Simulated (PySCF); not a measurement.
PySCF input (MN15/def2-TZVPD):

```python
from pyscf import gto, scf, dft

mol = gto.M(
    atom='''
    Bi    0.02496191    0.00900550    0.44328029
    Cl    0.93441569   -1.52941726   -1.10755109
    Cl   -1.05628854    1.48544922   -1.05669976
    ''',
    basis='def2-tzvpd',
    ecp='def2-tzvp',
    charge=1,
    spin=0,
    verbose=4,
)

mf = dft.RKS(mol, xc='mn15').density_fit(auxbasis='def2-universal-jkfit')
mf.grids.level = 4
mf.conv_tol = 1e-9
mf.max_cycle = 100
mf.max_memory = 1500
mf.kernel()
if not mf.converged:
    mf = mf.newton()
    mf.kernel(mf.make_rdm1())
mf.analyze()
```

End of the output:

```
Extra cycle  E= -1134.21956958611  delta_E= 1.8e-11  |g|= 9.54e-06  |ddm|= 1.51e-05
converged SCF energy = -1134.21956958611
**** SCF Summaries ****
Total Energy =                       -1134.219569586110993
Nuclear Repulsion Energy =             217.212619514760490
One-electron Energy =                -2064.629233040774125
Two-electron Energy =                  713.197043939902642
Two-electron Coulomb Energy =          786.004919784629351
DFT Exchange-Correlation Energy =      -72.807875844726652
HOMO-LUMO gap [eV] =                     5.585489494305818
**** MO energy ****
MO #1   energy= -100.559025098901  occ= 2
MO #2   energy= -100.559006370064  occ= 2
MO #3   energy= -9.38038457079893  occ= 2
MO #4   energy= -9.38036687323115  occ= 2
MO #5   energy= -7.39798565283989  occ= 2
MO #6   energy= -7.39796402036338  occ= 2
MO #7   energy= -7.39237603559767  occ= 2
MO #8   energy= -7.39235951367116  occ= 2
MO #9   energy= -7.38856630401941  occ= 2
MO #10  energy= -7.38854903565086  occ= 2
MO #11  energy= -6.1708053228552   occ= 2
MO #12  energy= -3.95937243600202  occ= 2
MO #13  energy= -3.95023724474884  occ= 2
MO #14  energy= -3.94902220460046  occ= 2
MO #15  energy= -1.40424197437344  occ= 2
MO #16  energy= -1.39979136673028  occ= 2
MO #17  energy= -1.39873245125846  occ= 2
MO #18  energy= -1.39795612251982  occ= 2
MO #19  energy= -1.39148408667964  occ= 2
MO #20  energy= -1.08641640544061  occ= 2
MO #21  energy= -1.0429798839272   occ= 2
MO #22  energy= -0.889787431815208 occ= 2
MO #23  energy= -0.63702397350198  occ= 2
MO #24  energy= -0.615360656717017 occ= 2
MO #25  energy= -0.59931273440454  occ= 2
MO #26  energy= -0.570249619877914 occ= 2
MO #27  energy= -0.566561292585383 occ= 2
MO #28  energy= -0.56428042148618  occ= 2
MO #29  energy= -0.35901746684651  occ= 0
MO #30  energy= -0.257646857921694 occ= 0
MO #31  energy= -0.249855993898809 occ= 0
MO #32  energy= -0.119371019167658 occ= 0
MO #33  energy= -0.0595603892248007 occ= 0
MO #34  energy= -0.0524189193694609 occ= 0
MO #35  energy= -0.0471660662001863 occ= 0
MO #36  energy= -0.046115081630782 occ= 0
MO #37  energy= -0.0452424054680086 occ= 0
MO #38  energy= -0.0424689993333723 occ= 0
MO #39  energy= -0.0294803007237227 occ= 0
MO #40  energy= -0.0220046404614091 occ= 0
MO #41  energy= -0.00538076254739733 occ= 0
MO #42  energy= -2.77042892480456e-05 occ= 0
MO #43  energy= 0.0173992173246154 occ= 0
MO #44  energy= 0.022589779712266  occ= 0
MO #45  energy= 0.0368860487872097 occ= 0
MO #46  energy= 0.0396248069141102 occ= 0
MO #47  energy= 0.0576299740028983 occ= 0
MO #48  energy= 0.0624472266219708 occ= 0
MO #49  energy= 0.0804212588812879 occ= 0
MO #50  energy= 0.0965372459753147 occ= 0
MO #51  energy= 0.0982868602649783 occ= 0
MO #52  energy= 0.106785216390726  occ= 0
MO #53  energy= 0.118053232032571  occ= 0
MO #54  energy= 0.119004034035095  occ= 0
MO #55  energy= 0.12081148699301   occ= 0
MO #56  energy= 0.147288286603959  occ= 0
MO #57  energy= 0.164109677481938  occ= 0
MO #58  energy= 0.213993143065609  occ= 0
MO #59  energy= 0.215766614154395  occ= 0
MO #60  energy= 0.224345913021515  occ= 0
MO #61  energy= 0.226979456174095  occ= 0
MO #62  energy= 0.261997014978104  occ= 0
MO #63  energy= 0.270160177609531  occ= 0
MO #64  energy= 0.273668486385316  occ= 0
MO #65  energy= 0.325616526122204  occ= 0
MO #66  energy= 0.335890944201202  occ= 0
MO #67  energy= 0.353213189457108  occ= 0
MO #68  energy= 0.357523817367933  occ= 0
MO #69  energy= 0.387683172461994  occ= 0
MO #70  energy= 0.393228443129915  occ= 0
MO #71  energy= 0.428525112398029  occ= 0
MO #72  energy= 0.446705525105219  occ= 0
MO #73  energy= 0.450572677589301  occ= 0
MO #74  energy= 0.454055978096914  occ= 0
MO #75  energy= 0.454269223029101  occ= 0
MO #76  energy= 0.454474381547038  occ= 0
MO #77  energy= 0.489913328976779  occ= 0
MO #78  energy= 0.491612880974683  occ= 0
MO #79  energy= 0.515820035981195  occ= 0
MO #80  energy= 0.552994249867277  occ= 0
MO #81  energy= 0.559542490255789  occ= 0
MO #82  energy= 0.563251261222108  occ= 0
MO #83  energy= 0.603302978601651  occ= 0
MO #84  energy= 0.61611770798119   occ= 0
MO #85  energy= 0.640237132974321  occ= 0
MO #86  energy= 0.694270599030012  occ= 0
MO #87  energy= 0.707199802903958  occ= 0
MO #88  energy= 0.707390637865384  occ= 0
MO #89  energy= 0.75275254542341   occ= 0
MO #90  energy= 0.783615853670106  occ= 0
MO #91  energy= 1.0090465807799    occ= 0
MO #92  energy= 1.01268724266899   occ= 0
MO #93  energy= 1.02487261582748   occ= 0
MO #94  energy= 1.03733302805108   occ= 0
MO #95  energy= 1.06087839525325   occ= 0
MO #96  energy= 1.16798008792849   occ= 0
MO #97  energy= 1.16987389109587   occ= 0
MO #98  energy= 1.6717575578713    occ= 0
MO #99  energy= 1.68717669860066   occ= 0
MO #100 energy= 1.69608832851406   occ= 0
MO #101 energy= 1.71174697993192   occ= 0
MO #102 energy= 1.72454783984315   occ= 0
MO #103 energy= 1.7285590114903    occ= 0
MO #104 energy= 1.73204414547194   occ= 0
MO #105 energy= 1.73244167351221   occ= 0
MO #106 energy= 1.75179829539334   occ= 0
MO #107 energy= 1.75498566365003   occ= 0
[...]
```
